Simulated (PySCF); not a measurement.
Sb(Me)(TeH)2 (CH5SbTe2), SMILES [CH3][Sb]([TeH])[TeH].

Coordinates come from a B3LYP-D3(BJ)/def2-SVP optimisation. The structure was generated by enumeration; whether it is a known compound was not checked. The def2 effective core potentials stand for the cores of Sb, Te; spin–orbit coupling is left out.

Two levels are set side by side: PBE/def2-TZVP (PySCF) and PBE0/def2-TZVP (PySCF). Same geometry, gas phase. Differences are taken from unrounded values.

```tsv
quantity	PBE
orbital gap (eV)	2.61
highest occupied level (eV)	-5.19
lowest empty level (eV)	-2.59
dipole moment (D)	1.38
mean polarisability (bohr³)	148.7
```

Question: These are the PBE values. What does PBE0 give? (An estimate is asked for; the answer gives what the named calculation found.)

Answer: 
```
quantity                      PBE0  PBE minus PBE0
---------------------------  -----  --------------
orbital gap (eV)              4.23           -1.62
highest occupied level (eV)  -6.17            0.98
lowest empty level (eV)      -1.95           -0.64
dipole moment (D)             1.45           -0.07
mean polarisability (bohr³)  145.3             3.3
```

Without exact exchange PBE keeps part of each electron's self-repulsion, which lifts occupied levels and narrows the gap. Differences between two approximate levels are no errors against the true value.

Rough cost on one machine, each run with all the roots and properties that it gave: PBE0 against PBE within a factor of 2.
